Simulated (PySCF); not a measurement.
Run record: EPR job, `c1ccoc1C=[N]` [radical].

Computed with UKS B3LYP, pcH-1 on C H N O, non-relativistic, mean-field spin-orbit, GIAO (PySCF 2.14.0). Geometry: GFN2-xTB. A driver script takes a list of jobs; this job's settings line and coordinates (Å) are shown.

Command:
```bash
OMP_NUM_THREADS=1 python probes_run.py task.json out
```

Input:
```
{"job": {"kind": "epr", "basis": "pcH-1"}, "charge": 0, "multiplicity": 2}
N     -2.776171     0.948659     0.388162
C     -2.049141     0.000355     0.105175
C     -0.600305    -0.035416     0.019672
C      0.340217     0.944285     0.225230
C      1.589997     0.332100     0.000577
C      1.322185    -0.966154    -0.322776
O      0.005719    -1.198547    -0.313993
H     -2.487121    -0.985286    -0.126680
H      0.141895     1.959414     0.499200
H      2.553858     0.791910     0.069630
H      1.964292    -1.788651    -0.570161
```

Problem. What does the run print?

Solution. 
```
UKS, coarse grid
  cycle   1  E = -322.77663264  |g| = 3.64e-01
  cycle   2  E = -322.71889011  |g| = 5.42e-01
  cycle   3  E = -322.83230125  |g| = 9.08e-02
  cycle   4  E = -322.83481620  |g| = 5.38e-02
  cycle   5  E = -322.83611013  |g| = 1.54e-02
  cycle   6  E = -322.83623213  |g| = 5.48e-03
  cycle   7  E = -322.83625718  |g| = 3.67e-03
  cycle   8  E = -322.83626956  |g| = 1.87e-03
  cycle   9  E = -322.83627847  |g| = 7.22e-04
UKS, final grid
  cycle   1  E = -322.83630628  |g| = 7.60e-04
  cycle   2  E = -322.83630636  |g| = 1.20e-03
  cycle   3  E = -322.83630706  |g| = 2.76e-04
  cycle   4  E = -322.83630720  |g| = 2.11e-04
  cycle   5  E = -322.83630738  |g| = 7.34e-05
  cycle   6  E = -322.83630738  |g| = 2.62e-05
E = -322.83630738 Eh   <S^2> = 0.7622 (exact 0.7500)
g shifts (ppm)      1          2          3
  rmc          -213       -213       -213
  gc             43          6         -0
  oz_so        -251        142       2946
  total        -421        -65       2733
hyperfine (MHz)  atom isotope    a_iso     a_fc   dipolar eigenvalues
    0   14N      23.11      23.11    -47.59    -35.20     82.79
    1   13C     -66.01     -66.01    -17.78     -0.27     18.05
    2   13C     133.40     133.40     -9.46     -2.81     12.27
    3   13C      -4.59      -4.59     -6.59      2.41      4.18
    4   13C       2.60       2.60     -0.88      0.03      0.85
    5   13C       0.32       0.32     -4.90      1.89      3.01
    6   17O      -2.24      -2.24     -1.54      0.40      1.14
    7    1H     269.49     269.49     -6.34     -2.89      9.24
    8    1H       2.06       2.06     -3.44     -3.37      6.81
    9    1H       0.47       0.47     -0.80     -0.45      1.24
   10    1H       3.69       3.69     -0.65     -0.52      1.17
```

rmc, gc and oz_so are the mass-correction, gauge-correction and orbital-Zeeman/spin–orbit parts of the g shift along its three principal axes; a_iso is the isotropic hyperfine coupling and a_fc its Fermi-contact part. Atoms in this output count from 0.

Problem. Get g_iso from the total shifts.

Solution. Their mean is 749 ppm; added to g_e = 2.002319 it gives 2.00307.

Problem. How far is ⟨S²⟩ from the pure-spin value?

Solution. S = 0.5 gives S(S+1) = 0.75; the run has 0.7622, 0.0122 more.

Summary of the converged run: ⟨S²⟩ 0.762; g_iso 2.0031.

Geometry: GFN2-xTB, one conformer, isolated molecule.

Problem. Estimate the wall time. Hardware: one thread of an Arm Neoverse V2, shared host. And the peak memory of the process?

Solution. About 38 s (density and orbital grids were written too), with 0.76 GiB resident at the peak, the Python interpreter and its libraries included.
Labels such as C1 count atoms from 1, the log's own numbers from 0.
